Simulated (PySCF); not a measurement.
Species: ethylenetricarbonitrile, C5HN3.
Geometry (GFN2-xTB, Å), atoms numbered from 1 in this order:
```
atom  x, y, z in Å
N1     2.7259   -1.1807    0.3263
C2     1.8654   -0.4480    0.1360
C3     0.8260    0.4683   -0.1016
C4    -0.4782    0.1363    0.0161
C5    -1.5085    1.0798   -0.2302
N6    -2.3359    1.8444   -0.4304
C7    -0.9150   -1.1623    0.3874
N8    -1.2864   -2.2025    0.6852
H9     1.1203    1.4707   -0.3867
```

The closed-shell ground state was solved at several levels (PySCF, density fitting, gas phase, non-relativistic).

| level | basis functions | HOMO (eV) | LUMO (eV) | gap (eV) | dipole (D) |
| --- | --- | --- | --- | --- | --- |
| B3LYP/pcJ-1 | 226 | -9.15 | -4.36 | 4.79 | 3.05 |
| PBE0/pcSseg-1 | 141 | -9.39 | -4.21 | 5.18 | 3.05 |

Q: Estimate the row for PBE0/def2-SVPD, a basis of 168 functions; the other rows only guide the guess.

A: HOMO -9.40 eV, LUMO -4.24 eV, gap 5.16 eV, dipole 3.06 D.

Q: Over all these levels, which gives the widest orbital gap and which the narrowest?

A: PBE0/pcSseg-1 (global hybrid, 25 % exact exchange) has the widest, 5.18 eV, and B3LYP/pcJ-1 (global hybrid, 20 % exact exchange) the narrowest, 4.79 eV. Functional and basis both differ between the two, so the spread mixes both effects.

Q: How far do the dipole and the HOMO energy spread over the levels?

A: The dipole runs from 3.05 to 3.06 D (mean 3.05 D) and the HOMO from -9.40 to -9.15 eV.

Wall-clock times with 9 atoms in the input: PBE0/pcSseg-1 NMR shielding, 15 s on one thread of Arm Neoverse V1; TDDFT PBE0/def2-SVPD, 19 s on one thread of Arm Neoverse V1; B3LYP/pcJ-1 indirect spin-spin coupling, 49 s on one thread of Arm Neoverse V2. Each time covers all that its run computed. The hosts were shared with other jobs, which can slow a run.
